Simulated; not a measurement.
Task: Coulomb parameter of the 6d shell of the rutherfordium ion Rf2+ in the model configuration [Rn] 5f14 6d0.5 7s1.5, as a second difference U = [E(n + 0.5) + E(n - 0.5) - 2 E(n)] / (0.5)^2 with all orbitals relaxed. "Bare": the charge of the atom changes with n. "Screened": the 7s shell takes up the change at fixed total charge, which measures U(6d,6d) + U(7s,7s) - 2 U(6d,7s). Calculated with a radial shooting solver on a logarithmic mesh with Libxc functionals: Dirac Kohn-Sham, PBE, spin-unpolarised, spherical densities, point nucleus; open shells are shared between the two j in proportion to 2j + 1. Estimate both.

Result: U(bare) = 9.271 eV, U(screened by 7s) = 0.300 eV.

Timing: 5 timed runs behind this took 0.17 to 0.19 s of wall time each (median 0.18 s), on one thread (processor not recorded).
